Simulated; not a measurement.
Reaction (ligand exchange at a Ge–S bond): `[F][Ge]1([SH])[CH2][O]1` + H–F → `[F][Ge]1([F])[CH2][O]1` + H₂S

Gas-phase electronic energies from the program, PBE0-D4/def2-TZVP geometries. CBS: MP2 limit from def2 TZ/QZ plus the TZ coupled-cluster correction, frozen cores. This one scheme is used for every species. DFT in def2-TZVPP. B3LYP here is the variant with VWN-RPA as its local correlation; programs differ in this. For Ge outer-core shells are correlated without core-valence functions, which leaves a few kJ/mol of doubt a bond. Scalar relativity is left out up to krypton. Each species was taken in one conformer, which may not be the lowest.

`[F][Ge]1([SH])[CH2][O]1`:

Cartesian coordinates in Å:
```
F -1.823 0.952 -1.148
Ge -0.557 0.436 -0.098
S -0.426 1.958 1.455
C 0.308 -1.209 -0.389
O 0.956 -0.026 -0.953
H 0.768 1.488 1.857
H -0.093 -1.900 -1.130
H 0.867 -1.700 0.406
```

H–F:

```xyz
2

F    -0.428    0.151   -0.077
H     0.428   -0.151    0.077
```

`[F][Ge]1([F])[CH2][O]1`:

Cartesian coordinates in Å:
```
F -2.035 0.374 1.040
Ge -0.423 -0.085 0.719
F 0.076 -0.905 2.130
C 0.601 0.312 -0.796
O -0.155 -0.951 -0.816
H 0.254 1.060 -1.507
H 1.682 0.194 -0.769
```

H₂S:

Cartesian coordinates in Å:
```
S -0.218 0.065 0.576
H 0.975 0.285 0.004
H -0.757 -0.350 -0.580
```

(1) Is it downhill or uphill in electronic energy at CCSD(T)/CBS, and by how much? (An estimate is asked.)

(2) What do these levels give: B3LYP-D4, ωB97M-V, B2PLYP, SCS-MP2/def2-QZVPP, HF/CBS(def2), MP2/CBS(def2)? (Best estimate.)

Largest T1 diagnostic among the species: 0.014.

## Answers

(1) The program gave: Uphill: ΔE = +0.12 eV.

(2) Computed: B3LYP-D4 0.06, ωB97M-V 0.04, B2PLYP 0.01, SCS-MP2/def2-QZVPP 0.05, HF/CBS(def2) -0.17, MP2/CBS(def2) 0.19 eV.

The D4 term adds +0.07 eV with B3LYP and +0.04 eV with PBE0; it sums over pairs of atoms, weighted by their polarisabilities, and B3LYP, whose exchange is more repulsive, gets the larger term. In def2-TZVPP, CCSD(T) changes the Hartree–Fock value by +0.19 eV (the triples alone add +0.03 eV) and MP2 changes it by +0.26 eV.

Wall times of runs on species here (2 to 8 atoms): B97M-V/def2-TZVPP single point (3 runs), 0.45 to 6 s each on 2 to 4 threads; B3LYP-D4/def2-TZVPP single point (4 runs), 0.25 to 4.4 s each on 2 to 4 threads; PBE0-D4/def2-TZVP vibrational analysis (3 runs), 1.2 s to 1.7 min each on 2 to 4 threads; CCSD(T)/def2-QZVPP single point (2 runs), 0.75 to 8 s each on 2 threads; PBE0-D4/def2-TZVP relaxation (4 runs), 0.6 to 57 s each on 2 to 4 threads; CCSD(T)/def2-TZVPP single point (4 runs), 0.25 s to 2.4 min each on 2 to 4 threads. The processor was Arm Neoverse V1 (where recorded). Some hosts were shared, so the times are rough. The program was a development build.
